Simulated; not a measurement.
A geometry optimisation was started from the structure below. C4H5Si (intended: SMILES [C]1=CC=C[SiH2]1), positions of C4 and Si5 exchanged.

```xyz
10

C      0.7038    -1.3387    -0.2334
C     -0.5979    -1.2802    -0.4526
C     -1.1975     0.0397    -0.2073
C      1.4009     0.3109     0.3374
Si    -0.3607     1.0004     0.2011
H     -1.2237    -2.0968    -0.7791
H     -2.2613     0.1780    -0.3636
H     -0.6992     2.0031     0.4060
H      2.3328     0.9068    -0.6162
H      1.9028     0.2768     1.7077
```
Charge 0, spin multiplicity 2.

Method: PBE0/def2-TZVP, unrestricted.

After 18 energy evaluations the energy has fallen by 261.6 kcal/mol and it rearranges. Against the start: Newly counted as bonds: C1–C4 (1.88 → 1.45 Å), C4–H9 (1.46 → 1.10 Å), C4–H10 (1.46 → 1.09 Å). The end point (C1): minimum.

Final geometry:
Bonds (Å): C1–C2 1.354, C1–C4 1.450, C2–C3 1.427, C2–H6 1.086, C3–Si5 1.782, C3–H7 1.083, C4–Si5 1.928, C4–H9 1.099, C4–H10 1.090, Si5–H8 1.492; angles (°): C2–C1–C4 123.1, C1–C2–C3 113.8, C1–C2–H6 122.9, C3–C2–H6 123.4, C2–C3–Si5 108.0, C2–C3–H7 121.1, Si5–C3–H7 130.3, C1–C4–Si5 98.6, C1–C4–H9 112.7, C1–C4–H10 114.5, Si5–C4–H9 103.3, Si5–C4–H10 118.6, H9–C4–H10 108.4, C3–Si5–C4 94.4, C3–Si5–H8 118.1, C4–Si5–H8 119.2.

Another start of this set ends 14.6 kcal/mol lower at this level (the intended structure, SMILES [C]1=CC=C[SiH2]1; Cs). <S²> is 1.04 against 0.75 for a pure state. Bonds are judged by distance (1.2 times the sum of covalent radii, 1.32 for bridging hydrogen, 1.5 where pieces are held stiffly; atoms across a flat four-ring of two O, N, S or halogen bridges, and doubly bridged s-block atoms, are not joined).
